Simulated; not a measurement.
`FC(F)(F)[O][SnH3]` + `N=CS` → `N=C[S][SnH3]` + `OC(F)(F)F`  (ligand exchange at the Sn–O bond)

Program: an electronic-structure code. Geometries: PBE0-D4/def2-TZVP. ΔE: electronic, gas phase. CBS: MP2 limit from def2 TZ/QZ plus the TZ coupled-cluster correction, frozen cores. This one scheme is used for every species. DFT in def2-TZVPP. Elements past krypton have def2 core potentials. For Sn outer-core shells are correlated without core-valence functions, which leaves a few kJ/mol of doubt a bond. Each species was taken in one conformer, which may not be the lowest.

`FC(F)(F)[O][SnH3]`:

Z-matrix (Å, degrees):
```
C
F 1 1.361
F 1 1.348 2 105.5
F 1 1.333 2 107.0 3 113.7
O 1 1.309 2 112.5 3 -123.6
Sn 5 2.012 1 121.9 2 37.6
H 6 1.696 5 105.4 1 -80.2
H 6 1.696 5 106.2 1 41.6
H 6 1.694 5 100.0 1 161.2
```

`N=CS`:

Cartesian coordinates in Å:
```
N 0.507 0.586 -0.751
C 0.237 -0.290 0.116
S -1.284 -0.360 0.972
H 1.443 0.446 -1.127
H 0.905 -1.098 0.434
H -1.808 0.715 0.357
```

`N=C[S][SnH3]`:

Z-matrix (Å, degrees):
```
Sn
S 1 2.415
H 1 1.702 2 108.3
H 1 1.703 2 105.3 3 -119.9
H 1 1.702 2 108.1 3 120.2
C 2 1.774 1 101.5 3 118.5
N 6 1.258 2 125.3 1 -179.5
H 6 1.092 2 115.6 1 0.6
H 7 1.020 6 112.6 2 0.1
```

`OC(F)(F)F`:

```xyz
6

O    -0.919    0.149   -0.568
C     0.295   -0.047   -0.034
F     0.678    0.976    0.743
F     1.168   -0.181   -1.014
F     0.342   -1.145    0.732
H    -1.563    0.248    0.142
```

```
        level  ΔE (eV)
         PBE0    -0.24
HF/def2-QZVPP    -0.05
```

What does CCSD(T)/CBS give? (An estimate is asked.)

Computed: -0.17 eV. The listed levels differ from it by -0.07, 0.12 eV.

Largest T1 diagnostic among the species: 0.015.

In def2-TZVPP, CCSD(T) changes the Hartree–Fock value by −0.08 eV (the triples alone add −0.02 eV) and MP2 changes it by −0.12 eV.

CCSD(T)/CBS has its own doubt, a few kJ/mol and more with outer-core shells, so smaller differences from it don't rank the levels.

Wall-clock times of runs on species here (6 to 9 atoms): PBE0-D4/def2-TZVPP single point (4 runs), 1.2 to 3.5 s each; MP2/def2-QZVPP single point (3 runs), 11 to 22 s each; PBE0-D4/def2-TZVP relaxation (4 runs), 12 to 53 s each; PBE0-D4/def2-TZVP vibrational analysis (2 runs), 60 s to 2.8 min each. They ran on 2 to 4 threads of various AMD EPYC and Arm Neoverse processors (where recorded). Some hosts were shared, so the times are rough. The program was a development build.
